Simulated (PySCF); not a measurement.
# From a computed spectrum to the compound

A species of 5 atoms with charge 1 has these harmonic modes (PBE0, small Gaussian bases with core potentials, PySCF 2.14.0):

| cm⁻¹ | km/mol | symmetry |
| --- | --- | --- |
| 44 | 8.8 | a1 |
| 116 | 8.3 | b1 |
| 119 | 0.0 | a2 |
| 134 | 3.0 | b2 |
| 197 | 2.4 | a1 |
| 406 | 40.5 | a1 |
| 407 | 138.4 | b2 |
| 2267 | 347.0 | b2 |
| 2273 | 92.2 | a1 |

Question: Which species is it, and in which structure?

Answer: [Sm(CN)2]+ (singlet in the valence; each metal's 4f electrons, 5 of them, lie in its core potential, out of spins and levels):
```xyz
5

Sm    0.0000    0.0000   -0.4148
C     1.8931    0.0000    0.8875
N     2.8944    0.0000    1.4896
C    -1.8931    0.0000    0.8875
N    -2.8944    0.0000    1.4896
```
Ideal gas at 298.15 K and 1 bar: S = 377.9 J/(mol K), Cp = 85.7 J/(mol K), H − H(0 K) = 20.7 kJ/mol (rigid rotor, harmonic modes, spin degeneracy alone, that of the 4f electrons in the core included; the modes under 60 cm⁻¹ make these uncertain). An lcecp potential fixes the number of 4f electrons, so in runs with it no electron can move into or out of that shell.
 This is one of several that fit.

The PySCF run behind this (5 atoms in its input) took 35 s (wall time) on 2 threads of Arm Neoverse V2. The host was shared with other jobs, which can slow a run.
